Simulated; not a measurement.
At26+, 59 electrons, occupied as [Kr] 4d10 4f13.

Method: scalar-relativistic Kohn-Sham, TASK exchange with Perdew-Wang LDA correlation, spin-polarised, spherical densities, finite nucleus; open shells are filled with parallel spins first (spin-orbit coupling, left out, can overturn this in heavy ions); meta-GGA in the generalised Kohn-Sham scheme; Fermi nuclear charge, rms radius 5.5391 fm; computed with a radial shooting solver on a logarithmic mesh with Libxc functionals.

Energy parts (eV):
part                       energy
total                  -614060.50
kinetic                 701925.54
electron-nucleus      -1495357.48
Hartree                 189754.06
exchange-correlation    -10382.63

Orbitals (lengths in bohr, moments of r in powers of bohr):
[
 {"orbital": "1s down", "occ.": "1", "eigenvalue (eV)": "-96717.76", "<1/r>": "107.2"},
 {"orbital": "1s up", "occ.": "1", "eigenvalue (eV)": "-96717.75", "<1/r>": "107.2"},
 {"orbital": "2s up", "occ.": "1", "eigenvalue (eV)": "-18166.79", "<1/r>": "25.22"},
 {"orbital": "2s down", "occ.": "1", "eigenvalue (eV)": "-18166.75", "<1/r>": "25.22"},
 {"orbital": "2p up", "occ.": "3", "eigenvalue (eV)": "-15565.45", "<1/r>": "21.86"},
 {"orbital": "2p down", "occ.": "3", "eigenvalue (eV)": "-15565.42", "<1/r>": "21.86"},
 {"orbital": "3s up", "occ.": "1", "eigenvalue (eV)": "-4979.117", "<1/r>": "9.357"},
 {"orbital": "3s down", "occ.": "1", "eigenvalue (eV)": "-4977.627", "<1/r>": "9.360"},
 {"orbital": "3p up", "occ.": "3", "eigenvalue (eV)": "-4238.264", "<1/r>": "8.389"},
 {"orbital": "3p down", "occ.": "3", "eigenvalue (eV)": "-4236.707", "<1/r>": "8.392"},
 {"orbital": "3d up", "occ.": "5", "eigenvalue (eV)": "-3515.226", "<1/r>": "7.845"},
 {"orbital": "3d down", "occ.": "5", "eigenvalue (eV)": "-3514.008", "<1/r>": "7.847"},
 {"orbital": "4s up", "occ.": "1", "eigenvalue (eV)": "-1698.590", "<1/r>": "4.090"},
 {"orbital": "4s down", "occ.": "1", "eigenvalue (eV)": "-1696.532", "<1/r>": "4.088"},
 {"orbital": "4p up", "occ.": "3", "eigenvalue (eV)": "-1451.277", "<1/r>": "3.677"},
 {"orbital": "4p down", "occ.": "3", "eigenvalue (eV)": "-1449.306", "<1/r>": "3.675"},
 {"orbital": "4d up", "occ.": "5", "eigenvalue (eV)": "-1175.117", "<1/r>": "3.347"},
 {"orbital": "4d down", "occ.": "5", "eigenvalue (eV)": "-1173.085", "<1/r>": "3.345"},
 {"orbital": "4f up", "occ.": "7", "eigenvalue (eV)": "-873.5344", "<1/r>": "3.034"},
 {"orbital": "4f down", "occ.": "6", "eigenvalue (eV)": "-871.1417", "<1/r>": "3.032"}
]

The highest occupied level is 4f down at -871.14 eV. The density falls to 0.001 e/bohr^3 at r = 1.26 bohr. Summed over all electrons, <r^2> = 5.931 bohr^2, which gives a Langevin (diamagnetic) susceptibility term of -4.7 x 10^-6 cm^3/mol. The electron density at the nucleus is 3.82e+06 e/bohr^3 (large components only). Spin moment in Bohr magnetons: 1. The spin density at the nucleus is -12.00 e/bohr^3 (1s 0.29, 2s -2.21, 3s -26.22, 4s 16.15). For comparison, the ionisation energy in NIST's Atomic Spectra Database is 860 eV (theoretical). In exact Kohn-Sham theory the highest level is minus the ionisation energy, but local and semilocal functionals leave it too shallow, through self-interaction and a potential that decays too fast; potentials with the right tail come closer.

Empty levels of this run are not shown, since the potential may be unsettled where no density lies.

Cost: the run behind this took 0.3 s (wall time) on one thread (processor not recorded).
